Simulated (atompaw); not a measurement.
## Before and after: PAW (atompaw) potential for francium (Fr)

```
Element                 : francium
Generator               : atompaw 4.2.0.5
Type                    : PAW
Functional              : PBE
Relativity              : scalar-relativistic
Frozen core             : [Rn]
Valence charge          : 1
Reference configuration : 6d0 7s0.5 7p0 (charge +0.5)
Partial waves           : 7s (bound): rc 3.00 bohr; 7s channel at 1.8 Ry: rc 3.00 bohr; 7p (bound, empty): rc 3.00 bohr; 7p channel at 2.2 Ry: rc 3.00 bohr; 6d (bound, empty): rc 3.00 bohr; 6d channel at 2.05 Ry: rc 3.00 bohr
Local potential         : troulliermartins scheme with l = 3 at -0.5 Ry, radius 2.70 bohr
Core correction         : smooth core density matched at 2.90 bohr
Augmentation charge     : besselshape compensation charge, radius 2.85 bohr; PAW radius 3.00 bohr; waves and projectors: custom rrkj vanderbiltortho
```

Change: wave 7s channel at 1.8 Ry: rc 3.00 bohr becomes 7s channel at 0.2 Ry: rc 3.00 bohr.

Cutoffs: the cutoffs (Ry, on a coarse ladder) from which the occupation-weighted sum of valence levels, in a spherical-Bessel basis at the reference potential, stays within 10 and 1 mRy of its value at 400 Ry; they do not see the model core or the augmentation charge, which bear on the density cutoff.

Q: What does the change do?

A: Both files are very soft, the changed one slightly softer (loose and tight cutoff 8 and 10 Ry → 6 and 8 Ry on this coarse ladder); both files keep a bound ghost (p, s); the range in which the s phases agree widens (upper end 0.5 → at the end of the scan).

```csv
quantity,base,changed
"cutoff, loose",8 Ry,6 Ry
"cutoff, tight",10 Ry,8 Ry
bound ghosts,"s, p","s, p"
s: phases at 3.00 bohr within 0.05 rad from the reference energy up to (Ry; the scan ends near 5),0.5,to the end of the scan
p: phases at 3.00 bohr within 0.05 rad from the reference energy up to (Ry; the scan ends near 5),3.0,3.0
d: phases at 3.00 bohr within 0.05 rad from the reference energy up to (Ry; the scan ends near 5),3.8,3.8
lowest overlap eigenvalue by channel,"s 0.06, p 0.49, d 0.52","s 0.06, p 0.49, d 0.52"
```

 A true bound ghost makes a file unfit for plane-wave use even where its test errors are small: the radial tests pick states by their node count and pass the ghost by. The cutoffs see the waves, projectors and local potential, not the compensation charge or the core.

Of two timed runs behind this, the shorter took 7.6 s of wall time and the longer 8.2 s, on one thread (processor not recorded).
